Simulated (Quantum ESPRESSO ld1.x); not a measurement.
The numbers below are computed, except where a source is named.
Problem. The aim is neutral lawrencium in [Rn] 5f14 7s2 7p1. What will ld1.x (Quantum ESPRESSO 7.5) do with this input?

```
 &input
    zed=103.0,
    iswitch=1,
    rel=0,
    dft='PBE',
    config='[Rn] 5f14 7s2 7p1 1p1',
    verbosity='high',
    prefix='ld1',
    max_out_wfc=37,
    file_charge='ld1.rho',
 /
```

Solution. Refused. The program stops in el_config with "main/angular quantum number mismatch": l must be smaller than n.

Output (excerpt):

```
     Program LD1 v.7.5 starts

 %%%%%%%%%%%%%%%%%%%%%%%%%%%%%%%%%%%%%%%%%%%%%%%%%%%%%%%%%%%%%%%%%%%%%%%%%%%%%%
     Error in routine el_config (19):
     main/angular quantum number mismatch
 %%%%%%%%%%%%%%%%%%%%%%%%%%%%%%%%%%%%%%%%%%%%%%%%%%%%%%%%%%%%%%%%%%%%%%%%%%%%%%

     stopping ...
```

Run on one thread of a shared host, so times are rough (Intel(R) Xeon(R) Processor @ 2.60GHz): 0.32 s of CPU time, 0.64 s wall.
